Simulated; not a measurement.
Results of a calculation; reference values are marked as such.
All-electron atom: B2+ in [He] 2s1.

Code: a radial shooting solver on a logarithmic mesh with Libxc functionals. Model: scalar-relativistic Kohn-Sham, exchange-only LDA, spin-polarised, spherical densities, finite nucleus; open shells are filled with parallel spins first; Fermi nuclear charge, rms radius 2.406 fm.

Energy parts (eV):
total: -624.589
kinetic: 624.958
electron-nucleus: -1378.997
Hartree: 204.738
exchange: -75.288

Orbitals (lengths in bohr, moments of r in powers of bohr; r(max) is where P^2 peaks):
orbital  occ.  eigenvalue (eV)   <1/r>  r(max)    <r^4>     <r>
1s up       1        -207.1139   4.625  0.2118  0.05918  0.3314
1s down     1        -206.2111   4.629  0.2121  0.05757  0.3305
2s up       1         -31.6223  0.8813   1.375    16.92   1.639
2s down     0         -25.2737  0.8600   1.372    21.51   1.702
2p up       0         -25.7001  0.8016   1.258    17.98   1.587
2p down     0         -19.8444  0.7939   1.213    24.43   1.651
3s up       0         -10.1556  0.3438   3.889    606.9   4.203
3s down     0          -8.6681  0.2996   4.371    982.8   4.754
3d up       0          -8.0265  0.3117   3.140    488.3   3.809
3d down     0          -6.1593  0.2323   4.344     1438   5.078

The highest occupied level is 2s up at -31.622 eV. The electron density at the nucleus is 71.14 e/bohr^3 (large components only). Spin moment in Bohr magnetons: 1. Summed over all electrons, <r^2> = 3.447 bohr^2, which gives a Langevin (diamagnetic) susceptibility term of -2.73 x 10^-6 cm^3/mol. The density falls to 0.001 e/bohr^3 at r = 2.87 bohr.

Run time: the run behind this took 1.2 s on one thread (processor not recorded).
